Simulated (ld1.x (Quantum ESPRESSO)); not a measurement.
# Am: variants of one PAW potential

Base potential:

```
Element                 : Am
Generator               : ld1.x (Quantum ESPRESSO) 7.5
Type                    : PAW
Functional              : PBE
Relativity              : scalar-relativistic
Frozen core             : [Xe] 4f14 5d10
Valence charge          : 17
Reference configuration : 5f7 6s2 6p6 6d1 7s1 7p0
Partial waves           : 6s (bound): rcut 1.75, rcutus 1.95 bohr; 7s (bound): rcut 1.75, rcutus 1.95 bohr; 6p (bound): rcut 2.50, rcutus 3.00 bohr; 7p (bound, empty): rcut 2.50, rcutus 3.00 bohr; 6d (bound): rcut 2.05, rcutus 2.80 bohr; 6d channel at 0.3 Ry: rcut 2.05, rcutus 2.80 bohr; 5f (bound): rcut 0.95, rcutus 1.15 bohr; 5f channel at 4.35 Ry: rcut 0.95, rcutus 1.15 bohr
Local potential         : all-electron potential smoothed inside 2.15 bohr (lloc = -1)
Core correction         : a·sin(br)/r model core, default radius (core density twice the valence density)
Augmentation charge     : PSQ, inside the norm-conserving radii
```

Cutoffs, loose and tight: the cutoffs (Ry, on a coarse ladder) from which the occupation-weighted sum of valence levels, in a spherical-Bessel basis at the reference potential, stays within 10 and 1 mRy of its value at 400 Ry. They do not see the model core or the augmentation charge, which bear on the density cutoff. Test errors are all-electron minus pseudo excitation energies from the reference, over the configurations 5f7 6s2 6p6 6d0 7s2 7p0; 5f7 6s2 6p6 6d0 7s1 7p0; 5f7 6s2 6p6 6d0 7s0 7p0; 5f7 6s2 6p6 6d0 7s1 7p1; 5f7 6s2 6p6 6d0 7s1.5 7p0; 5f7 6s2 6p6 6d0.5 7s1.5 7p0; 5f7 6s2 6p5 6d0 7s2 7p0. A dash means not determined; rows that change the core or the reference have their own tests.

Cutoffs are not given where the Bessel-basis levels miss the radial ones by over 6 mRy, ghosts where they miss by over 20 mRy; a channel whose overlap is not positive is not tested.

The default core radius of the base comes out at 0.98 bohr.

A file whose overlap is not positive is unfit for use, and its test errors describe a broken file.

```tsv
change	outcome	bound ghosts	largest test error (meV)
base	generated, overlap not positive	not determined (overlap not positive)	-17
local potential all-electron potential smoothed inside 1.75 bohr (lloc = -1)	generated, overlap not positive	not determined (overlap not positive)	+62
waves 6s (bound): rcut 1.75, rcutus 2.44 bohr; 7s (bound): rcut 1.75, rcutus 2.44 bohr	failed: new_paw_hamiltonian: negative rho	–	–
wave 6d channel at 0.3 Ry: rcut 2.05, rcutus 2.80 bohr becomes 6d channel at 2.76 Ry: rcut 2.05, rcutus 2.80 bohr	generated, overlap not positive	not determined (overlap not positive)	-17
core correction a·sin(br)/r model core inside 0.48 bohr	generated, overlap not positive	not determined (overlap not positive)	-17
core [Xe] 4f14 5d10 5f6, valence charge 11; reference 6s2 6p6 6d2 7s1 7p0; waves now 6s (bound): rcut 2.10, rcutus 2.75 bohr; 7s (bound): rcut 2.10, rcutus 2.75 bohr; 6p (bound): rcut 2.40, rcutus 2.80 bohr; 7p (bound): rcut 2.40, rcutus 2.80 bohr; 6d (bound): rcut 3.00, rcutus 4.05 bohr; 6d channel at 0.3 Ry: rcut 3.00, rcutus 4.05 bohr; local potential all-electron potential smoothed inside 2.30 bohr (lloc = -1); core correction Bessel-smoothed model core inside 2.75 bohr	failed: new_paw_hamiltonian: negative rho	–	–
local potential all-electron potential smoothed inside 2.80 bohr (lloc = -1)	generated, overlap not positive	not determined (overlap not positive)	-88
waves 6d (bound): rcut 2.05, rcutus 2.28 bohr; 6d channel at 0.3 Ry: rcut 2.05, rcutus 2.28 bohr	generated, overlap not positive	not determined (overlap not positive)	-17
waves 5f (bound): rcut 0.95, rcutus 1.28 bohr; 5f channel at 4.35 Ry: rcut 0.95, rcutus 1.28 bohr	failed: new_paw_hamiltonian: negative rho	–	–
functional PBEsol	generated, overlap not positive	not determined (overlap not positive)	-17
augmentation BG, radius 1.10 bohr	failed: new_paw_hamiltonian: negative rho	–	–
```

What comes out with this change to the base: type TM; waves now 6s (bound): rc 1.95 bohr; 6p (bound): rc 3.00 bohr; 6d (bound): rc 2.80 bohr; 5f (bound): rc 1.15 bohr; local potential all-electron potential smoothed inside 1.40 bohr (lloc = -2)?

outcome: failed: run_pseudo: Errors in PS-KS equation. Cause: the pseudo-atom solver did not find the valence states with the expected number of nodes, which is the usual sign of a ghost state.

Run times: 12 timed runs behind this (5 unconverged or failed) lasted 0.99 to 12 s of wall time each (median 7.8 s), on one thread (processor not recorded).
